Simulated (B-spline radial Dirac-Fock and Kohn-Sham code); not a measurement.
## Compton profile of Cm³⁹⁺

System: Cm³⁹⁺, configuration [Kr] 4d10 4f11.

Input file task.json (cfg lists n, l and occupation; rrms is the nuclear radius in fm):

```json
{"items": [{
  "Z": 96,
  "q": 39,
  "cfg": [[1, 0, 2], [2, 0, 2], [2, 1, 6], [3, 0, 2], [3, 1, 6], [3, 2, 10], [4, 0, 2], [4, 1, 6], [4, 2, 10], [4, 3, 11]],
  "A": 247,
  "rrms": 5.8153,
  "do": ["scatter"],
  "s": [0.0, 0.05, 0.06, 0.08, 0.09, 0.11, 0.14, 0.17, 0.2, 0.25, 0.3, 0.36, 0.44, 0.54, 0.65, 0.79, 0.97, 1.18, 1.43, 1.74, 2.11, 2.57, 3.13],
  "pz": [0, 0.1, 0.15, 0.21, 0.31, 0.46, 0.67, 0.98, 1.4, 2.1, 3.1, 4.5, 6.5, 9.5, 14.0, 20.0, 30.0, 44.0, 64.0, 93.0, 140.0],
  "hv_scatter": [1000, 2000, 5000, 10000, 20000, 30000, 100000, 200000]
}]}
```

Run with: `python xray_run.py task.json out`

Model: the impulse approximation on Dirac-Fock densities. Program: an atomic code on a B-spline grid. pz is in atomic units of momentum; subshell profiles are per electron, for a selection of subshells; open shells are spread over both j values by their weights.

```
  pz   J total   J 3s1/2   J 3p3/2   J 4f5/2   J 4f7/2
   0     2.293    0.0545    0.0357    0.0402    0.0407
0.67     2.286    0.0542    0.0357    0.0402    0.0407
0.98     2.279    0.0538    0.0357    0.0402    0.0407
 1.4     2.265    0.0530    0.0357    0.0402    0.0407
 2.1     2.229    0.0511    0.0357    0.0402    0.0407
 3.1     2.149    0.0474    0.0355    0.0402    0.0407
 4.5     1.978    0.0407    0.0348    0.0399    0.0403
 6.5     1.639    0.0298    0.0323    0.0376    0.0379
 9.5     1.109    0.0157    0.0253    0.0282    0.0281
  14    0.6150   0.00573    0.0127    0.0123    0.0120
  20    0.3216   0.00421   0.00348   0.00299   0.00283
  30    0.1329   0.00267   0.00157  0.000277  0.000250
  44   0.05029  0.000468   0.00110  1.51e-05  1.28e-05
  64   0.01804  0.000130  0.000319    < 1e-6    < 1e-6
  93  0.006445  0.000105  5.06e-05    < 1e-6    < 1e-6
 140  0.001946  4.02e-05  4.66e-06    < 1e-6    < 1e-6
```

J(0) = 2.293. The 4d5/2 subshell gives the largest part, 14 %.

Mean momentum ⟨p⟩ by subshell (a.u.): 1s1/2 121, 2s1/2 43.0, 2p1/2 55.6, 2p3/2 43.5, 3s1/2 21.2, 3p1/2 25.2, 3p3/2 21.6, 3d3/2 25.9, 3d5/2 24.9, 4s1/2 11.7, 4p1/2 13.2, 4p3/2 11.8, 4d3/2 13.4, 4d5/2 12.9, 4f5/2 14.4, 4f7/2 14.2.

Values without a named source are computed, but for edge energies of neutral atoms, which are taken from tables.
